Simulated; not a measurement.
Consider the formal exchange of groups at the Si–H bond: `O[SiH](F)[SiH3]` + `CCC(Cl)Cl` → `O[SiH](F)[SiH2]Cl` + `CCCCl`.

Gas-phase electronic energies from the program, PBE0-D4/def2-TZVP geometries. CCSD(T)/CBS adds triple-zeta CCSD(T) − MP2 to the extrapolated MP2 energy (def2 sets, frozen cores). DFT in def2-TZVPP. Each species was taken in one conformer, which may not be the lowest.

Q: Is it downhill or uphill in electronic energy at CCSD(T)/CBS, and by how much? (Estimate.)

A: The calculation gave: Downhill: ΔE = -37.0 kcal/mol.

Q: What do these levels give: PBE-D4, r2SCAN-D4, B97M-V, SCS-MP2/def2-TZVPP, HF/CBS(def2), CCSD/CBS(def2)? (Best estimate.)

A: Computed: PBE-D4 -35.5, r2SCAN-D4 -37.3, B97M-V -37.5, SCS-MP2/def2-TZVPP -36.7, HF/CBS(def2) -40.8, CCSD/CBS(def2) -37.9 kcal/mol.

Q: What do rigid-rotor, harmonic-oscillator terms from PBE0-D4/def2-TZVP frequencies (298.15 K, 1 bar) make of the CCSD(T)/CBS value? (Best estimate.)

A: the program gave: ΔZPE = +2.5 kcal/mol, ΔH = -34.6 kcal/mol, ΔS = 2 J/(mol·K), ΔG = -34.8 kcal/mol. Modes under 50 cm⁻¹ make the entropy rough.

Largest T1 diagnostic among the species: 0.013.

From PBE to PBE0 (25 % exact exchange), in def2-TZVPP and without D4, ΔE moves by −1.5 kcal/mol. At CCSD(T), def2-SVP lies +3.3 kcal/mol from the extrapolated value and def2-TZVPP +0.8 kcal/mol. In def2-TZVPP, CCSD(T) changes the Hartree–Fock value by +4.4 kcal/mol (the triples alone add +0.9 kcal/mol) and MP2 changes it by +3.8 kcal/mol.

Wall times of runs on species here (9 to 11 atoms): PBE-D4/def2-TZVPP single point (4 runs), 2.1 to 3.8 s each; CCSD(T)/def2-SVP single point (4 runs), 2.9 to 5 s each; PBE0-D4/def2-TZVP relaxation (4 runs), 20 s to 7.6 min each; PBE0-D4/def2-TZVP vibrational analysis (4 runs), 95 s to 5 min each. They ran on 2 to 4 threads of Arm Neoverse V1 (where recorded). Some hosts were shared with other jobs. The program was a development build.
